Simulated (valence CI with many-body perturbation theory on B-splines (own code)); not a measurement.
# A CI+MBPT run for Cm²⁵⁺

Computed by relativistic CI+MBPT: three valence electrons over a frozen Dirac-Fock core [Xe] 4f14, a basis of 5 s, 5 p, 4 d, 4 f functions for each j, with the one-electron correlation potential Σ1 (screened to all orders), the two-electron term Σ2, the three-electron term Σ3, Breit, model QED; selected single and double excitations, second order for the rest, scaled by the run's own slope (own B-spline code, finite nucleus).

Command, and the settings that its task file holds:

```sh
python run_cv.py task.json out
```

```
atom Cm  Z=96  mass_number=247  rms_radius_fm=5.8153
core [Xe] 4f14
valence 5d3
avg = 1
basis = S
breit = 1
cap = 20000
capref = 1200
cscale = 1
de = 0.0
dress = 0
eps = 2e-08
extrap = 1
h = 0.27
hh = 1
l2 = 3
lcore = 6
maxit = 60
n2 = 5
natural = 1
nlev = 30
nno = [2, 2, 2, 2, 0]
nroot = 26
nsp = [3, 3, 2, 2, 0]
pt2 = 1
qed = 1
rpa = 1
s1 = 1
s2 = 1
s3 = 1
screen = 1
tol = 2e-05
whole = 1
```

It took 52 s on 1 thread of Arm Neoverse V1, on a shared host.

Log. The first blocks belong to the next ion, which gives the ionisation energy. Fields: 2J, parity (1 odd), roots, reference size, generating configurations, candidates as configurations/state functions, variational space P, stored matrix elements, Davidson steps; e2 is the range of second-order energies in hartree. The first line gives the box (bohr), its intervals, the orbitals and the steps of their self-consistent field. Window is the range of levels sought, series limit the energy at which the first omitted orbital would enter, core excitation an estimate of the first excitation out of the core, left out the lowest levels not solved, and shifts from estimates the range by which levels moved from their first estimate, all in cm⁻¹.

```
rmax 7.2 intervals 60 orbitals 31 references ['5d3', '5d2 5f', '5d2 6s', '5d2 6p', '5d 5f2'] scf 4 t 1.8
2J=4 par=0 roots 2 ref 42 generators 2 cand 170/170 P 197/197 nnz 0 it 0
2J=4 par=0 roots 2 ref 42 generators 6 cand 15/15 P 208/208 nnz 0 it 0
   second order: generators 9 cand 4/4 e2 -0.00000 -0.00000
2J=0 par=0 roots 2 ref 17 generators 3 cand 68/68 P 85/85 nnz 0 it 0
   second order: generators 9 cand 0/0 e2 -0.00000 -0.00000
reference levels 489, estimated 19, window 388721 1/cm; series limit 3344227, core excitation 892066
2J=3 par=0 roots 5 ref 58 generators 7 cand 489/1109 P 449/1106 nnz 0 it 0
2J=3 par=0 roots 5 ref 58 generators 10 cand 412/925 P 527/1327 nnz 0 it 4
   second order: generators 14 cand 794/1636 e2 -0.00000 -0.00000
2J=5 par=0 roots 5 ref 68 generators 4 cand 331/834 P 447/1255 nnz 0 it 0
2J=5 par=0 roots 5 ref 68 generators 8 cand 438/1163 P 513/1490 nnz 0 it 4
   second order: generators 10 cand 548/1379 e2 -0.00000 -0.00000
2J=7 par=0 roots 3 ref 61 generators 2 cand 146/355 P 394/1052 nnz 0 it 0
2J=7 par=0 roots 3 ref 61 generators 6 cand 455/1226 P 444/1225 nnz 0 it 0
   second order: generators 7 cand 405/1053 e2 -0.00000 -0.00000
2J=9 par=0 roots 3 ref 50 generators 3 cand 112/218 P 327/798 nnz 0 it 0
2J=9 par=0 roots 3 ref 50 generators 8 cand 427/998 P 356/881 nnz 0 it 0
   second order: generators 9 cand 398/915 e2 -0.00000 -0.00000
2J=1 par=0 roots 2 ref 32 generators 2 cand 129/201 P 383/605 nnz 0 it 0
2J=1 par=0 roots 2 ref 32 generators 6 cand 361/554 P 463/738 nnz 0 it 0
   second order: generators 8 cand 419/597 e2 -0.00000 -0.00000
2J=11 par=0 roots 1 ref 31 generators 1 cand 108/193 P 211/436 nnz 0 it 0
2J=11 par=0 roots 1 ref 31 generators 3 cand 362/732 P 243/516 nnz 0 it 0
   second order: generators 4 cand 330/652 e2 -0.00000 -0.00000
left out: unestimated 1202401, estimated none, shifts from estimates -2 to 0
operators 5.8
```

The Davidson iterations converged.

No measured levels were compared; by estimate terms of the open shell hold to 2 to 4 % of their energy, and close levels can change places. Only levels of the ground parity were solved; by the run's estimate the other parity begins above the list, which can be wrong where configurations are misplaced.

* Valence energy: -79.82866 hartree
* Ionisation energy: 690.43 eV (NIST: 689 ± 4 eV (theoretical))
* Reference configurations for the orbitals: 5d3, 5d2 5f, 5d2 6s, 5d2 6p, 5d 5f2
* Radial orbitals: 31
* Box radius: 7.248 bohr
* Largest variational space: 1490
* Lowest levels: (5d3/2^3) J=3/2 0.0, (5d3/2^2 5d5/2) J=5/2 [a] 98978, (5d3/2^2 5d5/2) J=3/2 110570, (5d3/2^2 5d5/2) J=7/2 119600, (5d3/2^2 5d5/2) J=9/2 120990, (5d3/2^2 5d5/2) J=1/2 121020, (5d3/2^2 5d5/2) J=5/2 [b] 163570, (5d3/2 5d5/2^2) J=7/2 [a] 216700, (5d3/2 5d5/2^2) J=9/2 226230, (5d3/2 5d5/2^2) J=3/2 [a] 234180, (5d3/2 5d5/2^2) J=1/2 240020, (5d3/2 5d5/2^2) J=5/2 [a] 242700, (5d3/2 5d5/2^2) J=11/2 245650, (5d3/2 5d5/2^2) J=5/2 [b] 259180 cm⁻¹

Levels are named by their leading jj configuration (3d3/2^4 stands for four electrons in 3d with j = 3/2), which in mixed levels can hold well under half, so a name can repeat and another be missing. Letters in brackets count levels of one name in rising energy.
